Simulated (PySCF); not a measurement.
CH3Se, charge -1, singlet, geometry from GFN2-xTB (a state made from the parent by changing its charge) (in this run its highest filled SCF level lies above zero, so its values depend strongly on the basis, on diffuse functions most of all); SVWN5/pcseg-1 run with PySCF.

Input for PySCF:
```python
from pyscf import gto, scf, dft

mol = gto.M(
    atom='''
C    -1.51229623    0.01795864   -0.02121827
Se    0.43130455   -0.00512178    0.00605142
H    -1.85964116   -0.61033963   -0.83832476
H    -1.84943331    1.04165976   -0.16765882
H    -1.88150295   -0.36493157    0.92754498
''',
    basis='pcseg-1',
    charge=-1,
    verbose=4,
)

mf = dft.RKS(mol)
mf.xc = 'lda,vwn'
mf.grids.becke_scheme = dft.gen_grid.stratmann
mf.kernel()
mf.analyze()
```

What the program printed (banner, timings and long lists left out):

```
PySCF version 2.14.0

[INPUT] verbose = 4
[INPUT] num. atoms = 5
[INPUT] num. electrons = 44
[INPUT] charge = -1
[INPUT] spin (= nelec alpha-beta = 2S) = 0
[INPUT] symmetry False subgroup None
[INPUT] Mole.unit = angstrom
[INPUT] Symbol           X                Y                Z      unit          X                Y                Z       unit  Magmom
[INPUT]  1 C     -1.512296230000   0.017958640000  -0.021218270000 AA   -2.857825693912   0.033936911170  -0.040096719137 Bohr   0.0
[INPUT]  2 Se     0.431304550000  -0.005121780000   0.006051420000 AA    0.815047475779  -0.009678761470   0.011435526465 Bohr   0.0
[INPUT]  3 H     -1.859641160000  -0.610339630000  -0.838324760000 AA   -3.514212482368  -1.153374743668  -1.584204199842 Bohr   0.0
[INPUT]  4 H     -1.849433310000   1.041659760000  -0.167658820000 AA   -3.494922441548   1.968451661380  -0.316829252168 Bohr   0.0
[INPUT]  5 H     -1.881502950000  -0.364931570000   0.927544980000 AA   -3.555525278061  -0.689620721508   1.752805980415 Bohr   0.0

nuclear repulsion = 86.6380898063393
number of shells = 12
number of NR pGTOs = 128
number of NR cGTOs = 56
basis = pcseg-1
ecp = {}

******** <class 'pyscf.dft.rks.RKS'> ********
method = RKS
initial guess = minao
damping factor = 0
level_shift factor = 0
DIIS = <class 'pyscf.scf.diis.CDIIS'>
diis_start_cycle = 1
diis_space = 8
diis_damp = 0
SCF conv_tol = 1e-09
SCF conv_tol_grad = None
SCF max_cycles = 50
direct_scf = True
direct_scf_tol = 1e-13
XC library pyscf.dft.libxc version 7.1.2
    S. Lehtola, C. Steigemann, M. J. T. Oliveira, and M. A. L. Marques,  SoftwareX 7, 1–5 (2018)
XC functionals = lda,vwn
    P. A. M. Dirac,  Math. Proc. Cambridge Philos. Soc. 26, 376 (1930)
    F. Bloch,  Z. Phys. 57, 545 (1929)
    S. H. Vosko, L. Wilk, and M. Nusair,  Can. J. Phys. 58, 1200 (1980)
radial grids:
    Treutler-Ahlrichs [JCP 102, 346 (1995); DOI:10.1063/1.469408] (M4) radial grids

becke partition: Stratmann, Scuseria, Frisch. CPL, 257, 213 (1996); DOI:10.1016/0009-2614(96)00600-8
pruning grids: <function nwchem_prune>
grids dens level: 3
symmetrized grids: False
atomic radii adjust function: <function treutler_atomic_radii_adjust>
small_rho_cutoff = 0
Set gradient conv threshold to 3.16228e-05
Initial guess from minao.
tot grids = 63968
init E= -2436.3837227817
  HOMO = -0.251403527261675  LUMO = -0.0524444240534825  gap/eV = 5.41395
cycle= 1 E= -2437.33371977659  delta_E= -0.95  |g|= 0.466  |ddm|= 2.17
  HOMO = 0.173147503499143  LUMO = 0.231718940521813  gap/eV = 1.59381
cycle= 2 E= -2437.29676561883  delta_E= 0.037  |g|= 0.629  |ddm|= 1.93
  HOMO = 0.0975794248800294  LUMO = 0.201249398132563  gap/eV = 2.82100
cycle= 3 E= -2437.4076426729  delta_E= -0.111  |g|= 0.109  |ddm|= 0.956
  HOMO = 0.0855108589495179  LUMO = 0.204858097660531  gap/eV = 3.24760
cycle= 4 E= -2437.41112448719  delta_E= -0.00348  |g|= 0.0392  |ddm|= 0.215
  HOMO = 0.0860211281863723  LUMO = 0.202347932532865  gap/eV = 3.16541
cycle= 5 E= -2437.41154993821  delta_E= -0.000425  |g|= 0.00202  |ddm|= 0.0445
  HOMO = 0.0858736702278891  LUMO = 0.202088893132307  gap/eV = 3.16238
cycle= 6 E= -2437.41155119696  delta_E= -1.26e-06  |g|= 0.000822  |ddm|= 0.00476
  HOMO = 0.0858894396878237  LUMO = 0.20206169005261  gap/eV = 3.16121
cycle= 7 E= -2437.41155143333  delta_E= -2.36e-07  |g|= 4.88e-05  |ddm|= 0.00116
  HOMO = 0.0858789097357537  LUMO = 0.202055250090829  gap/eV = 3.16132
cycle= 8 E= -2437.41155143408  delta_E= -7.45e-10  |g|= 8.35e-06  |ddm|= 6.73e-05
  HOMO = 0.0858772285236486  LUMO = 0.202054227062926  gap/eV = 3.16134
Extra cycle  E= -2437.41155143407  delta_E= 5.91e-12  |g|= 9.26e-06  |ddm|= 1.85e-05
converged SCF energy = -2437.41155143407
**** SCF Summaries ****
Total Energy =                       -2437.411551434073772
Nuclear Repulsion Energy =              86.638089806339295
One-electron Energy =                -3581.626295940801356
Two-electron Energy =                 1057.576654700388190
Two-electron Coulomb Energy =         1147.704177696563420
DFT Exchange-Correlation Energy =      -90.127522996175173
HOMO-LUMO gap [eV] =                     3.161337153897258
**** MO energy ****
MO #1   energy= -450.850057724986  occ= 2
MO #2   energy= -56.9171738019968  occ= 2
MO #3   energy= -51.1599639060353  occ= 2
MO #4   energy= -51.1560500056766  occ= 2
MO #5   energy= -51.1560500008548  occ= 2
MO #6   energy= -9.57280653411588  occ= 2
MO #7   energy= -7.16456104119429  occ= 2
MO #8   energy= -5.20359477453749  occ= 2
MO #9   energy= -5.18943130708977  occ= 2
MO #10  energy= -5.18943129273037  occ= 2
MO #11  energy= -1.66305050522197  occ= 2
MO #12  energy= -1.65904626274546  occ= 2
MO #13  energy= -1.65904625148519  occ= 2
MO #14  energy= -1.64817948770441  occ= 2
MO #15  energy= -1.64817947274739  occ= 2
MO #16  energy= -0.438828507027853 occ= 2
MO #17  energy= -0.281637516704444 occ= 2
MO #18  energy= -0.165669766564954 occ= 2
MO #19  energy= -0.165669364115357 occ= 2
MO #20  energy= -0.0531698963315832 occ= 2
MO #21  energy= 0.085877126090473  occ= 2
MO #22  energy= 0.0858772285236486 occ= 2
MO #23  energy= 0.202054227062926  occ= 0
MO #24  energy= 0.261691783933765  occ= 0
MO #25  energy= 0.261692090882825  occ= 0
MO #26  energy= 0.267937925578294  occ= 0
MO #27  energy= 0.504772030802946  occ= 0
MO #28  energy= 0.544978506125168  occ= 0
MO #29  energy= 0.544979928797725  occ= 0
MO #30  energy= 0.586525644460356  occ= 0
 ** Mulliken pop on meta-lowdin orthogonal AOs  **
 ** Mulliken pop  **
 ** Mulliken atomic charges  **
charge of    0C =     -0.41364
charge of    1Se =     -0.83742
charge of    2H =      0.08369
charge of    3H =      0.08369
charge of    4H =      0.08369

WARN: System has nonzero charge -1; the dipole moment is origin-dependent.
Location of origin: [0. 0. 0.]

Dipole moment(X, Y, Z, Debye): -1.43997,  0.01709, -0.02020
```
